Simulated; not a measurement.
ZnMe(SMe) (C2H6SZn). Total charge 0; singlet. Geometry PBE-D4/def2-SVP; atoms count from 1.

```xyz
10

Zn    0.079   -0.893    0.026
C     1.760   -1.542    0.745
H     1.889   -1.231    1.802
H     2.621   -1.154    0.164
H     1.796   -2.651    0.709
S    -1.835   -0.199   -0.793
C    -1.593    1.626   -0.673
H    -1.453    1.967    0.372
H    -2.518    2.095   -1.061
H    -0.746    1.983   -1.292
```

Q: Estimate the Mulliken populations from the PBE0/def2-TZVP orbitals of the program.

A: 
| atom | charge (e) | d electrons |
| --- | --- | --- |
| Zn1 | 0.38 | 10.02 |
| C2 | -0.59 | – |
| H3 | 0.14 | – |
| H4 | 0.14 | – |
| H5 | 0.14 | – |
| S6 | -0.28 | – |
| C7 | -0.37 | – |
| H8 | 0.14 | – |
| H9 | 0.15 | – |
| H10 | 0.14 | – |
Mulliken values and Mayer orders depend strongly on the basis.

Q: And the Mayer bond orders between bonded heavy atoms (over 0.3)?

A: Zn1–C2 0.94 (1.94 Å); Zn1–S6 1.09 (2.19 Å); S6–C7 1.01 (1.85 Å).
